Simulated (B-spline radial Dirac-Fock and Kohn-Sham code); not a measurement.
Binding energies of Ds¹⁰⁶⁺

System: the Ds¹⁰⁶⁺ ion in the configuration [He] 2s2 (predicted ground configuration); nuclear rms radius 6.0522 fm (A = 282).

Calculated with a B-spline atomic structure program, using Dirac-Fock (average of configuration) total-energy differences with a finite nucleus, the Breit interaction including its frequency dependence, and self-energy and vacuum-polarisation corrections. Electron correlation is not included. Energies are counted from the vacuum level.

All terms are in eV, carry their sign (relaxation lowers the binding energy) and add up to the binding energy; ⟨r⟩ is the mean radius of the orbital in the initial state.

| subshell | −ε (Koopmans) | relaxation | Breit | QED | binding energy | ⟨r⟩ (bohr) |
| --- | --- | --- | --- | --- | --- | --- |
| K (1s) | 200524.0 | -9.67 | -690.83 | -502.57 | 199320.9 | 0.010 |
| L1 (2s) | 51784.8 | -0.59 | -87.98 | -101.67 | 51594.6 | 0.040 |

For the deepest level, K (1s), the Breit terms make up -0.347 % of the binding energy, QED -0.252 % and orbital relaxation -0.005 %.
